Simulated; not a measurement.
Total energies of Pd(dmpe)H2 (C₆H₁₈P₂Pd) from the program at PBE0-D4/def2-TZVP, gas phase (1 Eh = 27.2114 eV = 2625.5 kJ/mol). The reference geometry is relaxed at PBE0-D4/def2-SVP.

| atom | x (Å) | y (Å) | z (Å) |
| --- | --- | --- | --- |
| Pd1 | 0.124 | 1.833 | 0.695 |
| P2 | -0.942 | -0.137 | 1.294 |
| C3 | -0.168 | -1.056 | 2.679 |
| C4 | -2.725 | -0.252 | 1.687 |
| C5 | -0.765 | -1.318 | -0.136 |
| C6 | 0.599 | -1.157 | -0.802 |
| P7 | 0.976 | 0.643 | -1.102 |
| C8 | 0.161 | 0.967 | -2.712 |
| C9 | 2.749 | 0.609 | -1.553 |
| H10 | -0.616 | -2.052 | 2.818 |
| H11 | -0.287 | -0.468 | 3.601 |
| H12 | 0.911 | -1.160 | 2.492 |
| H13 | -3.051 | -1.294 | 1.838 |
| H14 | -3.305 | 0.200 | 0.870 |
| H15 | -2.922 | 0.329 | 2.600 |
| H16 | -1.570 | -1.062 | -0.846 |
| H17 | -0.941 | -2.358 | 0.186 |
| H18 | 0.667 | -1.737 | -1.738 |
| H19 | 1.396 | -1.530 | -0.136 |
| H20 | 0.495 | 0.267 | -3.494 |
| H21 | -0.930 | 0.892 | -2.592 |
| H22 | 0.388 | 1.998 | -3.020 |
| H23 | 2.957 | -0.101 | -2.369 |
| H24 | 3.052 | 1.620 | -1.862 |
| H25 | 3.341 | 0.337 | -0.668 |
| H26 | 0.834 | 3.224 | 0.413 |
| H27 | -0.429 | 2.762 | 1.858 |

```tsv
state	geometry	energy (Eh)
charge 0 singlet	reference	-1049.72797
charge 1 doublet	reference	-1049.45335
charge -1 doublet	reference	-1049.69456
charge 0 triplet	relaxed at PBE0-D4/def2-SVP	-1049.64358
free Pd atom (singlet)	–	-127.85727
free P atom (quartet)	–	-341.13505
free C atom (triplet)	–	-37.80537
free H atom (doublet)	–	-0.50104
```

In the def2 sets Pd takes a core potential; there is no spin–orbit coupling.

Question: Work out the vertical ionisation energy to the doublet.

Answer: E(charge 1 doublet) − E(charge 0 singlet) = -1049.45335 − (-1049.72797) = 0.27462 Eh = 7.47 eV. For comparison, −ε of the highest occupied level is 5.77 eV at this level, 1.70 eV less.

Question: Work out the vertical electron affinity, to the doublet.

Answer: E(charge 0 singlet) − E(charge -1 doublet) = -1049.72797 − (-1049.69456) = -0.03341 Eh = -0.91 eV; negative, so the extra electron isn't bound. The basis lacks diffuse functions, which makes affinities too small.

Question: Give the fundamental gap IE − EA, the Mulliken electronegativity (IE + EA)/2 and the hardness (IE − EA)/2.

Answer: From the values in Eh: IE − EA = 0.27462 − (-0.03341) = 0.30803 Eh = 8.38 eV; (IE + EA)/2 = 3.28 eV; (IE − EA)/2 = 4.19 eV. The HOMO–LUMO gap of the same run is 5.54 eV, 2.84 eV smaller than the fundamental gap.

Question: Which of the charge 0 states is lowest, and how far above it are the others?

Answer: The singlet. triplet: -1049.64358 − (-1049.72797) = 0.08439 Eh = 221.6 kJ/mol.

Question: What is the binding energy per atom against free atoms?

Answer: Atoms: 1 × (-127.85727) + 2 × (-341.13505) + 6 × (-37.80537) + 18 × (-0.50104) = -1045.97831 Eh. Binding: -1045.97831 − (-1049.72797) = 3.74966 Eh = 102.03 eV, or 3.78 eV for each of 27 atoms (no zero-point energy, no counterpoise term).

At PBE0-D4/def2-TZVP the highest occupied level of the charge -1 doublet lies above zero (up to 2.18 eV). By energy differences it is unbound by 0.91 eV (vertical, to the charge 0 singlet, at PBE0-D4/def2-TZVP) and held by the finite basis.

Time and hardware: 4 timed runs behind this (PBE0-D4/def2-TZVP single point; inputs of 27 atoms) needed 26 s to 1.9 min of wall time each, on 6 threads of Intel Xeon at 2.5 GHz. Launch command: `dft run in.yaml --threads 6 --pin off --events-out ev --progress --plain --max-ram 7833MiB`. The hosts were shared, and the program was a development build.
